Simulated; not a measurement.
Reactions of CH$_{5}$BFNS (`BNC(F)S`).

Gas-phase electronic energies from the program, PBE0-D4/def2-TZVP geometries. CCSD(T)/CBS is the MP2 limit (def2-TZVPP, def2-QZVPP) plus CCSD(T) − MP2 in def2-TZVPP, frozen cores. This one scheme is used for every species. Functionals use def2-TZVPP. For Ga, Ge outer-core shells are correlated without core-valence functions, which leaves a few kJ/mol of doubt a bond. Scalar relativity is left out up to krypton. Each species was taken in one conformer, which may not be the lowest. Close contacts that the SMILES don't draw, and that count in the energies: H···Al 2.02 Å in `B[NH][Al]([F])[SH]`; Al···S 2.55 Å in `F[CH](S)[AlH][SiH3]`.

```
                                                          reaction  ωB97M-V (kcal/mol)  PBE0-D4 (kcal/mol)  CCSD(T)/CBS(def2) (kcal/mol)
                                             `BNC(F)S` → `CSB(N)F`               -76.4               -77.1                         -77.6
                                             `BNC(F)S` → `CNB(F)S`               -71.1               -71.9                         -72.3
                                     `BNC(F)S` + H₂ → `BNCS` + H–F               -19.4               -20.9                         -22.5
                                 `BNC(F)S` + CH₄ → `CC(F)S` + `BN`                -4.9                -4.7                          -5.3
             `BNC(F)S` + `C=CN[SiH3]` → `BN([SiH3])C=C` + `NC(F)S`                 1.0                 1.0                           0.2
`BNC(F)S` + `[NH2][Al]([F])[SH]` → `B[NH][Al]([F])[SH]` + `NC(F)S`                 3.4                 2.3                           3.6
         `BNC(F)S` + `[AlH2][SiH3]` → `F[CH](S)[AlH][SiH3]` + `BN`               -14.8               -15.8                         -14.7
              `BNC(F)S` + `[NH2][GaH2]` → `B[NH][GaH2]` + `NC(F)S`                 1.1                 0.8                           1.5
                                 `BNC(F)S` + CH₄ → `BNC(C)F` + H₂S                -7.1                -6.7                          -7.6
           `BNC(F)S` + `O[CH2][GeH3]` → `BO[CH2][GeH3]` + `NC(F)S`                -3.1                -2.9                          -2.9
```

Largest T1 diagnostic: 0.014, for `[NH2][GaH2]`.

Wall times of runs on species here (2 to 13 atoms): PBE0-D4/def2-TZVPP single point (22 runs), 0.05 to 7 s each on 2 to 4 threads, plus one NVIDIA H100 GPU for one of the runs; CCSD(T)/def2-QZVPP single point (8 runs), 0.15 to 34 s each on 2 to 4 threads, plus one NVIDIA H100 GPU for 2 of the runs; MP2/def2-QZVPP single point (14 runs), 6.5 to 46 s each on 2 to 4 threads, plus one NVIDIA H100 GPU for one of the runs; PBE0-D4/def2-TZVP vibrational analysis (18 runs), 0.15 s to 4.3 min each on 2 to 4 threads, plus one NVIDIA H100 GPU for 2 of the runs. They ran on various AMD EPYC, Arm Neoverse and Intel Xeon processors (where recorded). Some hosts and some GPUs were shared, and the program was a development build.
